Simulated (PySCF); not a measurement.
CH3, charge +1, singlet, geometry from GFN2-xTB (a state made from the parent by changing its charge); MP2/def2-SVP in PySCF.

Here is a job for PySCF.
```python
from pyscf import gto, scf, mp

mol = gto.Mole()
mol.atom = '''
    C     0.000000    0.000000    0.000000
    H    -0.029199    1.102235   -0.007533
    H     0.969176   -0.525803    0.007720
    H    -0.939977   -0.576432   -0.000187
'''
mol.basis = 'def2-svp'
mol.charge = 1
mol.spin = 0
mol.verbose = 4
mol.build()

mf = scf.RHF(mol)
mf.kernel()

pt = mp.MP2(mf, frozen=2)
pt.kernel()
print('E(MP2) = %.10f' % pt.e_tot)
```

It wrote (shortened):

```
PySCF version 2.14.0

[INPUT] verbose = 4
[INPUT] num. atoms = 4
[INPUT] num. electrons = 8
[INPUT] charge = 1
[INPUT] spin (= nelec alpha-beta = 2S) = 0
[INPUT] symmetry False subgroup None
[INPUT] Mole.unit = angstrom
[INPUT] Symbol           X                Y                Z      unit          X                Y                Z       unit  Magmom
[INPUT]  1 C      0.000000000000   0.000000000000   0.000000000000 AA    0.000000000000   0.000000000000   0.000000000000 Bohr   0.0
[INPUT]  2 H     -0.029199000000   1.102235000000  -0.007533000000 AA   -0.055178113111   2.082922274910  -0.014235306896 Bohr   0.0
[INPUT]  3 H      0.969176000000  -0.525803000000   0.007720000000 AA    1.831477206501  -0.993623665475   0.014588685682 Bohr   0.0
[INPUT]  4 H     -0.939977000000  -0.576432000000  -0.000187000000 AA   -1.776299093390  -1.089298609435  -0.000353378785 Bohr   0.0

nuclear repulsion = 9.46971225294272
number of shells = 15
number of NR pGTOs = 45
number of NR cGTOs = 29
basis = def2-svp
ecp = {}

******** <class 'pyscf.scf.hf.RHF'> ********
method = RHF
initial guess = minao
damping factor = 0
level_shift factor = 0
DIIS = <class 'pyscf.scf.diis.CDIIS'>
diis_start_cycle = 1
diis_space = 8
diis_damp = 0
SCF conv_tol = 1e-09
SCF conv_tol_grad = None
SCF max_cycles = 50
direct_scf = True
direct_scf_tol = 1e-13
Set gradient conv threshold to 3.16228e-05
Initial guess from minao.
init E= -39.2298004716589
  HOMO = -0.473790256979481  LUMO = -0.118251776946718  gap/eV = 9.67469
cycle= 1 E= -39.1230502176495  delta_E= 0.107  |g|= 0.456  |ddm|= 1.51
  HOMO = -1.02975786725371  LUMO = -0.395710263046496  gap/eV = 17.25331
cycle= 2 E= -39.1981828903248  delta_E= -0.0751  |g|= 0.117  |ddm|= 0.526
  HOMO = -0.948150849062155  LUMO = -0.285452392240289  gap/eV = 18.03294
cycle= 3 E= -39.2014961883267  delta_E= -0.00331  |g|= 0.0174  |ddm|= 0.156
  HOMO = -0.946183580613994  LUMO = -0.281819155122101  gap/eV = 18.07828
cycle= 4 E= -39.2016370437479  delta_E= -0.000141  |g|= 0.00168  |ddm|= 0.0416
  HOMO = -0.946452975446485  LUMO = -0.282179191571222  gap/eV = 18.07581
cycle= 5 E= -39.2016384043755  delta_E= -1.36e-06  |g|= 0.000212  |ddm|= 0.00353
  HOMO = -0.946476533464838  LUMO = -0.282146515020626  gap/eV = 18.07734
cycle= 6 E= -39.2016384253039  delta_E= -2.09e-08  |g|= 1.85e-05  |ddm|= 0.000364
  HOMO = -0.946474216288905  LUMO = -0.282147285628044  gap/eV = 18.07726
cycle= 7 E= -39.2016384254562  delta_E= -1.52e-10  |g|= 1.84e-06  |ddm|= 2.37e-05
  HOMO = -0.946474027787117  LUMO = -0.282146672189227  gap/eV = 18.07727
Extra cycle  E= -39.2016384254577  delta_E= -1.49e-12  |g|= 4.97e-07  |ddm|= 3.95e-06
converged SCF energy = -39.2016384254577

******** <class 'pyscf.mp.mp2.RMP2'> ********
nocc = 2, nmo = 27
frozen orbitals 2
E(RMP2) = -39.2581998438545  E_corr = -0.0565614183968427
E(SCS-RMP2) = -39.2626371966363  E_corr = -0.0609987711786293
E_corr(same-spin) = -0.00793261257413306
E_corr(oppo-spin) = -0.0486288058227097
E(MP2) = -39.2581998439
```
